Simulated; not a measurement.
Basis sets compared for AlH2(NMe2) (C2H8AlN). The state is a singlet with charge 0. Geometry PBE0-D4/def2-SVP. The program on 2 threads of Intel Xeon 6975P-C on a shared host; times are rough, and most runs start from earlier orbitals.

```xyz
12

Al   -1.665    0.352   -0.757
C     1.077   -0.419   -0.791
C     0.212    0.149    1.377
N    -0.069    0.016   -0.031
H    -2.826    0.819    0.220
H    -1.811    0.148   -2.325
H     1.923    0.292   -0.705
H     0.829   -0.512   -1.860
H     1.451   -1.404   -0.448
H    -0.681    0.484    1.928
H     0.542   -0.809    1.825
H     1.018    0.885    1.568
```

Another isomer (singlet) lies 1.54 eV lower at PBE0-D4/def2-TZVP; other spin states weren't run for this one.

Binding counts from free atoms (Al doublet, C triplet, N quartet, H doublet) in the same basis, without a counterpoise term.

```json
{"level": "HF/STO-3G", "functions": "32", "energy (Eh)": "-372.2388", "HOMO (eV)": "-6.68", "LUMO (eV)": "9.49", "binding per atom (eV)": "3.47", "wall time": "0.2 s"}
{"level": "PBE-D4/def2-SVP", "functions": "100", "energy (Eh)": "-377.7121", "HOMO (eV)": "-5.21", "LUMO (eV)": "-1.40", "binding per atom (eV)": "3.66", "wall time": "1.1 s"}
{"level": "PBE0-D4/def2-SVP", "functions": "100", "energy (Eh)": "-377.7595", "HOMO (eV)": "-6.40", "LUMO (eV)": "-0.65", "binding per atom (eV)": "3.61", "wall time": "1.3 s"}
```

Question: Estimate the rows for HF/def2-TZVP, PBE-D4/def2-TZVP (with forces), PBE0-D4/def2-TZVP.

Answer: 
```csv
level,functions,energy (Eh),HOMO (eV),LUMO (eV),binding per atom (eV),wall time
HF/def2-TZVP,178,-376.8216,-9.46,1.78,2.63,1.1 s
PBE-D4/def2-TZVP (with forces),178,-377.9492,-5.27,-1.52,3.63,2 s
PBE0-D4/def2-TZVP,178,-377.9915,-6.45,-0.79,3.58,2.3 s
```
